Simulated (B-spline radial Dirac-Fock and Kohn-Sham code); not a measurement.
## Energy-loss ionisation edge N1 (4s) of Pm

System: neutral promethium, configuration [Xe] 4f5 6s2. Calculated with an atomic code on a B-spline grid, using the first Born approximation with generalised oscillator strengths from a Dirac-Hartree-Slater potential (longitudinal and transverse terms; continuum final states only, so no white lines or fine structure). The edge is taken at 331.0 eV (tabulated value).

Edge shape dσ/dE in barn per eV:

```
E − edge (eV)  60 kV, 5 mrad  100 kV, 20 mrad  300 kV, 20 mrad
            1           5.67             12.7             9.30
            3           5.58             12.5             9.20
            6           5.42             12.3             9.06
           10           5.22             11.9             8.88
           15           4.99             11.6             8.65
           20           4.80             11.3             8.40
           30           4.50             10.8             7.95
           40           4.20             10.2             7.51
           50           3.89             9.71             7.09
           65           3.45             8.95             6.55
           80           3.08             8.30             6.11
          100           2.67             7.53             5.63
          125           2.23             6.66             5.09
          150           1.88             5.91             4.60
          200           1.34             4.67             3.77
          250          0.976             3.71             3.07
          300          0.721             2.98             2.52
```

For the first setting the maximum lies 1 eV above the edge. The intensity 300 eV above the edge is 13 % of the maximum.
